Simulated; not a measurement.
A set of 12 reactions (redistribution), with CCSD(T)/CBS values in kJ/mol:

```tsv
reaction	ΔE
`BO[SiH2]S` + `CS[SiH](N)F` → `BO[SiH2]SC` + `N[SiH](F)S`	-1.4
`C[SiH2]C(F)Cl` + `C[SiH2][GeH2][F]` → `F[SiH2]C(F)Cl` + `C[SiH2][GeH2][CH3]`	-60.6
`BSC` + `[SiH3][Al]([Cl])[Cl]` → `CSB[SiH3]` + `[Cl][AlH][Cl]`	20.1
`CCB(F)Cl` + `CO[SiH](Br)OC` → `CCB(Cl)Br` + `CO[SiH](F)OC`	4.9
`CC[N](C)[Zr]([OH])([F])[O]C` + `B[Se]C` → `C[O][Zr]([OH])([F])[Se]C` + `BN(C)CC`	-87.4
`[OH][GeH]([OH])[Cl]` + `C[O][Al]([F])[SH]` → `C[O][GeH]([OH])[OH]` + `[F][Al]([SH])[Cl]`	7.1
`[OH][GeH]([OH])[Cl]` + `C#C[SiH2][AlH2]` → `[OH][GeH2][OH]` + `C#C[SiH2][AlH][Cl]`	-83.7
`N[SiH2][SiH](N)Cl` + `[F][GeH2][SiH2][SiH3]` → `N[SiH](Cl)[GeH2][F]` + `N[SiH2][SiH2][SiH3]`	5.8
`CSB(O)Cl` + `BOC(C)C` → `CC(C)OB(O)Cl` + `BSC`	-15.8
`[NH2][In]([OH])[SH]` + `CC(C)[Si]O` → `C[CH](C)[In]([OH])[SH]` + `N[Si]O`	-96.7
`[NH2][SnH2][F]` + `OCO[SiH3]` → `[OH][SnH2][F]` + `NCO[SiH3]`	-34.9
`C[O][In]([CH3])[SH]` + `CO[SiH](N)Br` → `C[O][In]([SH])[O]C` + `C[SiH](N)Br`	73.0
```

Program: an electronic-structure code. Geometries: PBE0-D4/def2-TZVP. ΔE: electronic, gas phase. CBS: MP2 limit from def2 TZ/QZ plus the TZ coupled-cluster correction, frozen cores. This one scheme is used for every species. Functionals use def2-TZVPP. Elements past krypton have def2 core potentials. For Br, Ge, In, Se, Sn, Zr outer-core shells are correlated without core-valence functions, which leaves a few kJ/mol of doubt a bond. Scalar relativity is left out up to krypton. One conformer a species, not always the lowest.

Give the mean, mean absolute and largest difference (level minus CCSD(T)/CBS, kJ/mol) for: PBE0-D4, ωB97X-V, ωB97M-V, PBE, r2SCAN, HF/def2-TZVPP, MP2/def2-TZVPP, SCS-MP2/def2-TZVPP, CCSD/def2-TZVPP, HF/def2-QZVPP, MP2/def2-QZVPP, SCS-MP2/def2-QZVPP, MP2/CBS(def2), CCSD/CBS(def2). (Estimate.)

The program gave:
```
             level  mean  mean absolute  largest
           PBE0-D4   2.7            3.5      9.8
           ωB97X-V   2.7            2.9     11.1
           ωB97M-V   2.0            3.4      8.6
               PBE   2.6            4.6     14.0
            r2SCAN   1.3            3.0      9.3
     HF/def2-TZVPP   2.0            5.2    -15.7
    MP2/def2-TZVPP   0.1            2.0      7.5
SCS-MP2/def2-TZVPP   0.6            1.6      4.9
   CCSD/def2-TZVPP   1.2            1.7      6.2
     HF/def2-QZVPP   1.8            5.1    -16.6
    MP2/def2-QZVPP  -0.6            2.0      5.2
SCS-MP2/def2-QZVPP  -0.1            1.5      2.8
     MP2/CBS(def2)  -1.0            2.2     -5.1
    CCSD/CBS(def2)   0.1            0.8      2.2
```

The largest T1 diagnostic in the set is 0.016, for `C[O][In]([SH])[O]C` (customary mark 0.02).

CCSD(T)/CBS is a level of theory with its own doubt, and the functionals carry their triple-zeta basis error, so these figures describe this set and don't rank the functionals.

Wall-clock times of runs on species here (4 to 21 atoms): PBE0-D4/def2-TZVPP single point (46 runs), 0.8 to 13 s each on 2 to 4 threads, plus one NVIDIA H100 GPU for 9 of the runs; wB97M-V/def2-TZVPP single point (46 runs), 2.9 to 30 s each on 2 to 4 threads, plus one NVIDIA H100 GPU for 9 of the runs; MP2/def2-QZVPP single point (40 runs), 4.4 to 73 s each on 2 to 4 threads, plus one NVIDIA H100 GPU for 10 of the runs; PBE0-D4/def2-TZVP vibrational analysis (30 runs), 11 s to 17 min each on 2 to 4 threads, plus one NVIDIA H100 GPU for 3 of the runs. They ran on various AMD EPYC, Arm Neoverse and Intel Xeon processors (where recorded). Some hosts and some GPUs were shared, and the program was a development build.
